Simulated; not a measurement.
Problem. Species: Pa2+. Configuration: [Xe] 4f14 5d10 5f2 6s1 6p6 6d1 7d1 (not the ground configuration). Calculated with a radial shooting solver on a logarithmic mesh with Libxc functionals: non-relativistic Kohn-Sham, TASK exchange with Perdew-Wang LDA correlation, spin-polarised, spherical densities, point nucleus; open shells are filled with parallel spins first (spin-orbit coupling, left out, can overturn this in heavy ions); meta-GGA in the generalised Kohn-Sham scheme; relativity is left out, which matters for an element this heavy. Some entries of the table are withheld. Estimate them.

orbital,occ.,eigenvalue (hartree),<r^2> (bohr^2),<r> (bohr)
1s up,1,-3612.867,0.0003694,0.01663
1s down,1,-3612.865,0.0003694,0.01663
2s up,1,-627.1005,0.005679,0.06963
2s down,1,-627.0974,0.005679,0.06963
2p up,3,-606.3286,0.004171,0.05872
2p down,3,-606.3259,0.004171,0.05872
3s up,1,-158.3853,0.03431,0.1736
3s down,1,-158.3701,0.03431,0.1736
3p up,3,-148.2704,0.03131,0.1646
3p down,3,-148.2562,0.03131,0.1646
3d up,5,-129.3281,0.02373,0.1428
3d down,5,-129.3167,0.02373,0.1427
4s up,1,-40.43630,0.1550,0.3712
4s down,1,-40.42822,0.1550,0.3712
4p up,3,-35.77217,0.1558,0.3709
4p down,3,-35.76335,0.1558,0.3709
4d up,5,-27.07116,0.1554,0.3677
4d down,5,-27.06041,0.1553,0.3677
4f up,7,-15.04338,0.1483,0.3561
4f down,7,-15.02778,0.1482,0.3560
5s up,1,-9.47556,0.6682,0.7735
5s down,1,-9.41670,0.6653,0.7720
5p up,3,-7.67464,0.7321,0.8079
5p down,3,-7.60974,0.7277,0.8056
5d up,5,-4.53246,(1),0.9032
5d down,5,-4.45043,(2),0.8981
6s up,1,-2.08950,3.209,1.698
6p up,3,-1.55187,(3),1.863
6p down,3,-1.43760,(4),1.894
5f up,2,-1.04152,2.037,1.309
6d up,1,-0.72174,(5),2.364
7d up,1,-0.26592,43.22,6.310

Solution. 
(1) 5d up <r^2> (bohr^2): 0.9263
(2) 5d down <r^2> (bohr^2): 0.9159
(3) 6p up <r^2> (bohr^2): 3.868
(4) 6p down <r^2> (bohr^2): 4.002
(5) 6d up <r^2> (bohr^2): 6.330

The run behind this needed 0.22 s on one thread (processor not recorded).
